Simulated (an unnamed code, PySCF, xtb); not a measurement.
Energy difference R1 + R2 → P1 + P2, each structure at its B3LYP-D3(BJ)/def2-SVP stationary point, reached from a drawn start (curvature not checked).
R1, FH9O3Si4 (SMILES F[Si](O[SiH3])(O[SiH3])O[SiH3]) (charge 0, multiplicity 1):
```xyz
17

F      0.8727     0.4463    -2.3614
Si     0.3231     0.1649    -0.8744
O     -0.5138     1.4739    -0.3745
Si    -0.3748     2.7842     0.6537
O     -0.6473    -1.1468    -0.9200
Si    -2.2657    -1.5587    -0.8538
O      1.5992    -0.1045     0.1069
Si     2.3863    -1.3552     0.8880
H     -1.6129     3.5940     0.5159
H      0.8132     3.6033     0.2864
H     -0.2354     2.3107     2.0594
H     -3.0121    -0.8948    -1.9581
H     -2.3575    -3.0349    -0.9934
H     -2.8407    -1.1402     0.4555
H      3.5508    -0.7732     1.6037
H      2.8500    -2.3686    -0.0993
H      1.4651    -2.0004     1.8650
```
P1: H10O4Si4 (SMILES O[Si](O[SiH3])(O[SiH3])O[SiH3]), charge 0, multiplicity 1.
P2, HF (SMILES F) (charge 0, multiplicity 1):
```csv
atom,x (Å),y (Å),z (Å)
F,0.0000,0.0000,0.4624
H,0.0000,0.0000,-0.4624
```
R2, H2O (SMILES O) (charge 0, multiplicity 1):
```
atom   x (Å)    y (Å)    z (Å)
----  ------  -------  -------
O     0.0000   0.0000   0.4007
H     0.0000   0.7570  -0.2004
H     0.0000  -0.7570  -0.2004
```

| level | reaction energy (meV) |
|---|---|
| GFN2-xTB | 626.1 |
| HF/cc-pV(D+d)Z | 436.4 |
| HF/cc-pV(Q+d)Z | 527.9 |
| SVWN5/def2-TZVPP | 370.7 |
| PBE/def2-TZVPP | 446.3 |
| PBE-D3(BJ)/def2-TZVPP | 415.5 |
| PBE-D4/def2-TZVPP | 414.1 |
| BLYP-D3(BJ)/def2-TZVPP | 447.5 |
| BLYP-D4/def2-TZVPP | 446.1 |
| r2SCAN-D3(BJ)/def2-TZVPP | 440.8 |
| r2SCAN-D4/def2-TZVPP | 442.4 |
| B3LYP/def2-TZVPP | 491.0 |
| PBE0/def2-TZVPP | 433.9 |
| M06-2X/def2-TZVPP | 407.0 |
| wB97X-V/def2-TZVPP | 436.2 |
| wB97M-V/def2-TZVPP | 429.5 |
| MP2/cc-pV(Q+d)Z | 414.1 |
| SCS-MP2/cc-pV(T+d)Z | 419.7 |
| CCSD/cc-pV(D+d)Z | 382.8 |
| CCSD(T)/cc-pV(D+d)Z | 372.8 |

P less R. No zero-point or thermal terms. One arrangement of each flexible species, with no search for the lowest.

Cores are frozen in the correlated methods.

The values were computed with the unnamed code; PySCF for M06-2X and the D3/D4 terms; xtb for the GFN methods. Each number belongs to the level named beside it.
